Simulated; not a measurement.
Results of a calculation; reference values are marked as such.
Species: Lr III. Configuration: [Rn] 5f14 7s1. Level of theory: scalar-relativistic Kohn-Sham, LDA (Slater exchange, Perdew-Wang correlation), spin-unpolarised, spherical densities, finite nucleus; Fermi nuclear charge, rms radius 5.95 fm (estimated from 0.836 A^(1/3) + 0.57 fm) (a radial shooting solver on a logarithmic mesh with Libxc functionals).

Radial electron density D(r) = 4 pi r^2 rho(r):

r (bohr)  D(r) (e/bohr)
0.000785          30.99
0.00109           45.09
0.001501          63.31
0.002067          85.86
0.002846          111.2
0.003951          135.9
0.005441          152.1
0.007493          154.3
0.01032           143.2
0.01432           133.6
0.01973           149.7
0.02717           190.3
0.03741           209.1
0.05193           178.4
0.07152           171.8
0.09849           205.7
0.1356            168.2
0.1883            137.0
0.2593            153.6
0.3571            88.57
0.4918            57.10
0.6826            51.83
0.9401            30.44
1.295             15.92
1.783             6.149
2.475             1.570
3.408            0.4227
4.694           0.07966
6.464          0.004705

D(r) has 5 maxima, at r = 0.00670, 0.0357, 0.102, 0.243, 0.554 bohr, and minima at 0.0143, 0.0629, 0.177, 0.488 bohr, inside which lie 1.81, 10.63, 30.37, 63.27 electrons.

The calculation behind this took 0.25 s on one thread of Arm Neoverse N1. The host was shared, so the time is rough.
